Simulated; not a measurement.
Results of a calculation; reference values are marked as such.
Polarisability of the oxygen ion O4+, [He] 2s2, at imaginary frequency. Code: a radial shooting solver on a logarithmic mesh with Libxc functionals. Model: non-relativistic Kohn-Sham, PBE, spin-unpolarised, spherical densities, point nucleus. Response by self-consistent Sternheimer equations with the Hartree and adiabatic LDA kernel.

w (hartree)  alpha1(iw) (bohr^3)  alpha2(iw) (bohr^5)
0.00266                    1.172               0.5113
0.0143                     1.171               0.5113
0.0360                     1.169               0.5112
0.0697                     1.161               0.5109
0.118                      1.140               0.5103
0.186                      1.098               0.5089
0.280                      1.017               0.5060
0.413                     0.8833               0.4999
0.605                     0.6978               0.4875
0.892                     0.4897               0.4624
1.35                      0.3052               0.4123
2.12                      0.1710               0.3213
3.59                     0.08374               0.1907
6.94                     0.03179              0.07103
17.5                    0.007516              0.01288

Static values: alpha1 = 1.172 bohr^3 (0.1736 angstrom^3; uncoupled 2.171), alpha2 = 0.5113 bohr^5, alpha3 = 0.7354 bohr^7. C6 = 0.7968, C8 = 2.835, triple-dipole C9 = 0.6714 atomic units. One-pole (London) frequency 4 C6 / (3 alpha1^2) = 0.774 hartree, against 3.772 for minus the highest occupied eigenvalue.

The run behind this took 0.17 s of wall time on one thread (processor not recorded).
